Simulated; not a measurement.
Isolated molecules relaxed with PBE0-D4/def2-TZVP; ΔE leaves out vibrations. CCSD(T)/CBS is the MP2 limit (def2-TZVPP, def2-QZVPP) plus CCSD(T) − MP2 in def2-TZVPP, frozen cores. This one scheme is used for every species. DFT in def2-TZVPP. One conformer a species, not always the lowest.

Consider the silylene formation by 1,1-elimination: `F[SiH2][SiH](F)S` → `F[Si]S` + `F[SiH3]`.

`F[SiH2][SiH](F)S`:

Cartesian coordinates in Å:
```
F 0.933 1.054 -1.585
Si -0.476 0.376 -1.203
Si -0.168 -0.696 0.863
F 0.427 -2.164 0.618
S 1.122 0.514 2.031
H -1.488 1.456 -1.079
H -0.851 -0.546 -2.304
H -1.405 -0.853 1.665
H 1.907 0.858 0.994
```

`F[Si]S`:

Cartesian coordinates in Å:
```
F 1.236 -0.553 -0.797
Si -0.333 -0.409 -1.155
S -1.054 0.470 0.675
H 0.150 0.492 1.276
```

`F[SiH3]`:

Cartesian coordinates in Å:
```
F 1.506 -0.004 0.405
Si -0.039 0.000 -0.011
H -0.846 -0.303 1.194
H -0.245 -1.036 -1.050
H -0.376 1.343 -0.539
```

```json
{"species": "`F[SiH2][SiH](F)S`", "revPBE-D4 energy (Eh)": "-1179.29777"}
{"species": "`F[Si]S`", "revPBE-D4 energy (Eh)": "-788.09822"}
{"species": "`F[SiH3]`", "revPBE-D4 energy (Eh)": "-391.14888"}
```

(1) Work out ΔE.

(2) What do rigid-rotor, harmonic-oscillator terms from PBE0-D4/def2-TZVP frequencies (298.15 K, 1 bar) make of the CCSD(T)/CBS value? (An estimate is asked.)

Largest T1 diagnostic among the species: 0.015.

Answers

(1) ΔE = (-788.09822) + (-391.14888) − (-1179.29777) = 0.05067 Eh = +133.0 kJ/mol. CCSD(T)/CBS gives +132.8 kJ/mol.

(2) The program gave: ΔZPE = -7.4 kJ/mol, ΔH = +126.5 kJ/mol, ΔS = 148 J/(mol·K), ΔG = +82.4 kJ/mol. Modes under 50 cm⁻¹ make the entropy rough.

The D4 term adds +16.0 kJ/mol with B3LYP and +8.9 kJ/mol with PBE0; it sums over pairs of atoms, weighted by their polarisabilities, and B3LYP, whose exchange is more repulsive, gets the larger term. From BLYP to BHLYP (50 % exact exchange), in def2-TZVPP and without D4, ΔE moves by +32.0 kJ/mol. Leaving LDA and LC-ωPBE aside and taking each functional with its dispersion term where it has one, the values, not all of them listed here, spread over 40.4 kJ/mol, from BLYP-D4 to r2SCAN0-D4. LDA lies +28.9 kJ/mol from PBE without D4.

B3LYP here is the variant with VWN-RPA as its local correlation; programs differ in this.

Wall times of runs on species here (4 to 9 atoms): BLYP-D4/def2-TZVPP single point (3 runs), 0.55 to 2 s each on 2 to 4 threads; PBE-D4/def2-TZVPP single point (3 runs), 0.65 to 2.5 s each on 2 to 4 threads; r2SCAN0-D4/def2-TZVPP single point (3 runs), 1.2 to 6 s each on 2 to 4 threads; CCSD(T)/def2-TZVPP single point (3 runs), 1.4 s to 2.3 min each on 2 to 4 threads; CCSD(T)/def2-QZVPP single point (2 runs), 2.4 to 13 s each on 2 threads, plus one NVIDIA H100 GPU for one of the runs; MP2/def2-QZVPP single point, 19 s on 4 threads. They ran on AMD EPYC 7R13 or Arm Neoverse V1 (where recorded). Some hosts and some GPUs were shared with other jobs. The program was a development build.
